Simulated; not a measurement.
Results of a calculation; reference values are marked as such.
Np III, 91 electrons, occupied as [Rn] 5f5. Level of theory: Dirac Kohn-Sham, Slater X-alpha with alpha = 1.048, spin-unpolarised, spherical densities, point nucleus; open shells are shared between the two j in proportion to 2j + 1 (a radial shooting solver on a logarithmic mesh with Libxc functionals).

Spin-orbit splittings of the eigenvalues, e(l+1/2) - e(l-1/2), with zeta = 2 splitting/(2l+1) and mean radii in bohr:

shell,occ.,splitting (eV),zeta (eV),<r> j=l-1/2,<r> j=l+1/2
2p,6,4087,2725,0.04475,0.05512
3p,6,948.1,632.1,0.1352,0.1538
3d,10,192.1,76.84,0.1324,0.1378
4p,6,250.3,166.8,0.3101,0.3465
4d,10,46.24,18.50,0.3420,0.3528
4f,14,12.35,3.528,0.3395,0.3448
5p,6,60.76,40.51,0.6705,0.7489
5d,10,9.136,3.655,0.8328,0.8604
5f,5,1.091,0.3117,1.298,1.332
6p,6,10.09,6.726,1.578,1.800

Timing: the run behind this took 0.23 s on one thread (processor not recorded).
